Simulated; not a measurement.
Harmonic frequencies (cm⁻¹) at PBE0-D4/def2-TZVP from the program: 26, 46, 64, 97, 115, 117, 127, 142, 148, 159, 184, 278, 336, 407, 410, 604, 605, 925, 925, 928, 937, 1307, 1310, 1457, 1458, 1469, 1470, 3081, 3081, 3185, 3185, 3193, 3193.

Each molecule was computed in one conformer, which needn't be the lowest.

**Question.** Which molecule is it?
A. `C[Se][Ge]([Cl])([Cl])[Se]C`
B. `FC(F)(F)C[O][Ge]([Cl])([Cl])[Cl]`
C. `C[O][GeH]([OH])[OH]`
D. `[F][Ge]([F])([SiH3])[SiH3]`

**Answer.** A.

Wall times of runs on species here: PBE0-D4/def2-TZVP vibrational analysis (4 runs), 2.1 to 3.8 min each. They ran on 4 threads of AMD EPYC 7R13 or Arm Neoverse V1, plus one NVIDIA H100 GPU for 2 of the runs. Shared hosts and GPUs; development build.
